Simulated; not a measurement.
All-electron atom: the beryllium ion Be+ in [He] 2s1 (the NIST ground configuration).

Method: scalar-relativistic Kohn-Sham, r2SCAN, spin-polarised, spherical densities, finite nucleus; open shells are filled with parallel spins first; meta-GGA in the generalised Kohn-Sham scheme; Fermi nuclear charge, rms radius 2.519 fm; computed with a radial shooting solver on a logarithmic mesh with Libxc functionals.

Energy parts (eV):
part                    energy
total                 -389.910
kinetic                388.843
electron-nucleus      -868.148
Hartree                158.867
exchange-correlation   -69.473

Orbitals (lengths in bohr, moments of r in powers of bohr; r(90%) holds 90 % of the orbital's charge):
orbital  occ.  eigenvalue (eV)  r(90%)     <r>
1s up       1        -120.0926   0.750  0.4169
1s down     1        -119.6922   0.753  0.4182
2s up       1         -14.6208    3.48   2.260

The highest occupied level is 2s up at -14.621 eV. The electron density at the nucleus is 35.57 e/bohr^3 (large components only). Spin moment in Bohr magnetons: 1. The density falls to 0.001 e/bohr^3 at r = 3.44 bohr. Summed over all electrons, <r^2> = 6.451 bohr^2, which gives a Langevin (diamagnetic) susceptibility term of -5.11 x 10^-6 cm^3/mol. For comparison, the ionisation energy in NIST's Atomic Spectra Database is 18.211 eV (measured). In exact Kohn-Sham theory the highest level is minus the ionisation energy, but local and semilocal functionals leave it too shallow, through self-interaction and a potential that decays too fast; potentials with the right tail come closer.

Time and hardware: the calculation behind this took 0.07 s of wall time on one thread (processor not recorded).
